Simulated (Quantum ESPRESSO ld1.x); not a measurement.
The numbers below are computed, except where a source is named.
How relativity changes the ionisation of the nobelium ion No2+ ([Rn] 5f14) to No3+ ([Rn] 5f13). Spin-unpolarised spherical Kohn-Sham, PBE, point nucleus, ld1.x of Quantum ESPRESSO 7.5. A level marked "c x" has the speed of light scaled by that factor and shares open shells by 2j + 1; other Dirac levels either fill j = l - 1/2 first or share by 2j + 1.

| level | E(No2+) (hartree) | E(No3+) (hartree) | IE (eV) | HOMO | <r> HOMO (bohr) |
|---|---|---|---|---|---|
| non-rel. | -32793.995 | -32792.626 | 37.256 | 5f | 0.9691 |
| scalar-rel. | -36591.768 | -36590.712 | 28.712 | 5f | 1.048 |
| Dirac, 2j+1 shares | -36811.34 | -36810.30 | 28.322 | 5f7/2 | 1.072 |
| Dirac, low j first | -36811.34 | -36810.34 | 27.266 | 5f7/2 | 1.072 |
| Dirac, c x 2 | -33563.43 | -33562.14 | 34.977 | 5f7/2 | 0.9892 |
| Dirac, c x 10 | -32822.86 | -32821.50 | 37.165 | 5f7/2 | 0.9698 |
| Dirac, c x 100 | -32794.28 | -32792.91 | 37.255 | 5f7/2 | 0.9691 |

NIST Atomic Spectra Database: 25.8 eV (semi-empirical). The relativistic part of the total energy of No2+ is -4017 hartree (Dirac, low j first), 12 % of the non-relativistic value. Spin polarisation and multiplet splitting of open shells are left out at every level.

Beside tabulated values, note that relativity, absent from the non-relativistic runs, is large for the heavy elements, and spin-unpolarised runs miss the spin-polarisation part of the exchange energy of open shells, and scalar-relativistic runs lack spin-orbit coupling.

Run times: 14 timed runs behind this took 0.62 to 0.94 s of wall time each (median 0.88 s), on one thread (processor not recorded).
